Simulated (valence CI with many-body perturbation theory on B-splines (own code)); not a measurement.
Level structure of Fm77+

Level of theory: relativistic CI+MBPT: five valence electrons over a frozen Dirac-Fock core [Ar], radial functions for each j: 7 s, 7 p, 8 d, 6 f, 4 g, 1 h, with the one-electron correlation potential Σ1 (screened to all orders), the two-electron term Σ2, the three-electron term Σ3, Breit, model QED; selected single and double excitations, second order for the rest (own B-spline code, finite nucleus).

The last digits are not significant, and no measured levels were compared; by estimate large intervals hold to a few tenths of a per cent, small ones and those within an open d or f shell to about a per cent. Only levels of the ground parity were solved; by the run's estimate the other parity begins above the list, which can be wrong where configurations are misplaced.

Levels 1 to 10 of 10, with energies above the lowest level, (3d3/2^4 3d5/2) J=5/2. "Leading %" is the weight of the configuration and term that name the level; weights of strongly mixed levels are sums over their largest components and can fall short. In the jj column 3d3/2^4 stands for four electrons in 3d with j = 3/2. Lifetimes count E1, E2, E3, M1 and M2 decay at the calculated energies, and are blank where another channel may lead or the interval is too uncertain; long ones can be off by a factor of two.

```json
{"No.": "1", "Configuration": "3d⁵", "Term": "²D", "J": "5/2", "E (eV)": "0.00", "Leading %": "29", "Lifetime": "", "Second component": "21 % 3d⁵ ⁴P", "Leading jj": "3d3/2^4 3d5/2 (100 %)"}
{"No.": "2", "Configuration": "3d⁵", "Term": "⁶S", "J": "5/2", "E (eV)": "275.89", "Leading %": "28", "Lifetime": "3.27 ns", "Second component": "26 % 3d⁵ ⁴P", "Leading jj": "3d3/2^3 3d5/2^2 (99 %)"}
{"No.": "3", "Configuration": "3d⁵", "Term": "²H", "J": "11/2", "E (eV)": "290.15", "Leading %": "48", "Lifetime": "", "Second component": "27 % 3d⁵ ⁴G", "Leading jj": "3d3/2^3 3d5/2^2 (100 %)"}
{"No.": "4", "Configuration": "3d⁵", "Term": "⁴G", "J": "7/2", "E (eV)": "290.64", "Leading %": "29", "Lifetime": "7.97 ns", "Second component": "27 % 3d⁵ ²F", "Leading jj": "3d3/2^3 3d5/2^2 (100 %)"}
{"No.": "5", "Configuration": "3d⁵", "Term": "⁴D", "J": "3/2", "E (eV)": "295.26", "Leading %": "36", "Lifetime": "3.80 ns", "Second component": "25 % 3d⁵ ⁴P", "Leading jj": "3d3/2^3 3d5/2^2 (100 %)"}
{"No.": "6", "Configuration": "3d⁵", "Term": "²G", "J": "9/2", "E (eV)": "300.66", "Leading %": "38", "Lifetime": "13.7 μs", "Second component": "23 % 3d⁵ ⁴F", "Leading jj": "3d3/2^3 3d5/2^2 (100 %)"}
{"No.": "7", "Configuration": "3d⁵", "Term": "²D", "J": "5/2", "E (eV)": "307.94", "Leading %": "43", "Lifetime": "505 ns", "Second component": "22 % 3d⁵ ²F", "Leading jj": "3d3/2^3 3d5/2^2 (100 %)"}
{"No.": "8", "Configuration": "3d⁵", "Term": "²F", "J": "7/2", "E (eV)": "313.60", "Leading %": "39", "Lifetime": "122 ns", "Second component": "38 % 3d⁵ ²G", "Leading jj": "3d3/2^3 3d5/2^2 (100 %)"}
{"No.": "9", "Configuration": "3d⁵", "Term": "²S", "J": "1/2", "E (eV)": "317.56", "Leading %": "38", "Lifetime": "3.39 μs", "Second component": "30 % 3d⁵ ⁴P", "Leading jj": "3d3/2^3 3d5/2^2 (99 %)"}
{"No.": "10", "Configuration": "3d⁵", "Term": "²D", "J": "3/2", "E (eV)": "344.59", "Leading %": "68", "Lifetime": "86.2 ns", "Second component": "14 % 3d⁵ ⁴F", "Leading jj": "3d3/2^3 3d5/2^2 (99 %)"}
```

The ionisation energy to 3d⁴ ³P0 of the next ion comes out as 10156 eV (NIST: 10160 ± 120 eV (theoretical)). All 10 levels together are meant to be complete up to 358.37 eV.

The run behind this took 75 s (wall time) on one thread of Arm Neoverse V1. The host was shared with other jobs, which can slow a run.
